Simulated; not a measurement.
[FeCp(C5H4CCH)]+ (C12H10Fe⁺) was relaxed with PBE-D4 (def2-SVP) in these states: charge +1 doublet, charge +1 quartet, charge +1 sextet. The geometries follow in no particular order.

A:

```xyz
23

Fe   -0.085   -0.040   -0.327
C    -0.778    1.225   -1.830
C     0.036    0.211   -2.440
C     1.414    0.448   -2.053
C     1.439    1.534   -1.158
C     0.075    1.990   -0.964
H    -1.859    1.363   -1.966
H    -0.306   -0.552   -3.153
H     2.275   -0.156   -2.367
H     2.321    1.932   -0.642
H    -0.232    2.838   -0.338
C    -0.733   -0.768    1.687
C    -1.852   -0.235    2.364
C    -2.818    0.229    2.963
C     0.625   -0.217    1.712
C     1.453   -1.039    0.894
C     0.612   -2.005    0.248
C    -0.725   -1.860    0.767
H    -3.670    0.626    3.503
H     0.941    0.627    2.337
H     2.532   -0.917    0.739
H     0.936   -2.779   -0.459
H    -1.601   -2.455    0.480
```

B:

```xyz
23

Fe    0.218    0.464   -0.402
C     2.401    0.154   -0.260
C     2.036    0.301   -1.647
C     1.279   -0.858   -2.029
C     1.186   -1.716   -0.891
C     1.869   -1.095    0.202
H     3.017    0.854    0.322
H     2.323    1.134   -2.304
H     0.858   -1.053   -3.024
H     0.658   -2.678   -0.852
H     1.971   -1.501    1.217
C    -1.385    0.627    1.244
C    -0.960    1.011    2.532
C    -0.595    1.346    3.659
C    -1.560   -0.726    0.765
C    -1.947   -0.666   -0.600
C    -1.996    0.707   -1.001
C    -1.619    1.518    0.116
H    -0.282    1.639    4.655
H    -1.416   -1.629    1.371
H    -2.158   -1.529   -1.245
H    -2.278    1.081   -1.995
H    -1.620    2.615    0.166
```

C:

Cartesian coordinates in Å:
```
Fe 0.077 -0.408 -0.086
C 0.985 -0.364 1.767
C 1.607 -1.396 0.985
C 0.604 -2.354 0.635
C -0.643 -1.921 1.188
C -0.414 -0.690 1.894
H 1.487 0.515 2.191
H 2.663 -1.433 0.687
H 0.755 -3.242 0.007
H -1.608 -2.432 1.077
H -1.169 -0.106 2.436
C -0.421 1.550 -0.831
C -0.586 2.721 -0.053
C -0.740 3.753 0.590
C -1.445 0.578 -1.140
C -0.851 -0.464 -1.926
C 0.549 -0.164 -2.080
C 0.820 1.062 -1.388
H -0.876 4.674 1.147
H -2.495 0.651 -0.830
H -1.377 -1.333 -2.341
H 1.284 -0.765 -2.631
H 1.791 1.566 -1.299
```

Judge from the bond lengths which geometry belongs to which state (an estimate).

A is the charge +1 quartet (Fe1–C16 2.203 Å, Fe1–C15 2.166 Å, Fe1–C5 2.343 Å); B is the charge +1 sextet (Fe1–C16 2.451 Å, Fe1–C15 2.437 Å, Fe1–C5 2.435 Å); C is the charge +1 doublet (Fe1–C16 2.062 Å, Fe1–C15 2.098 Å, Fe1–C5 2.105 Å).

Run times: 3 timed runs behind this (PBE-D4/def2-SVP relaxation; inputs of 23 atoms) took 14 to 45 s of wall time each, on one NVIDIA H100 GPU, with 2 threads of AMD EPYC 7R13. Launch command: `dft run in.yaml --threads 2 --pin off --events-out ev --progress --plain --max-ram 22528MiB --backend cuda --devices 0, --max-vram 18GiB`. The hosts and some GPUs were shared, so the times are rough. The program was a development build.
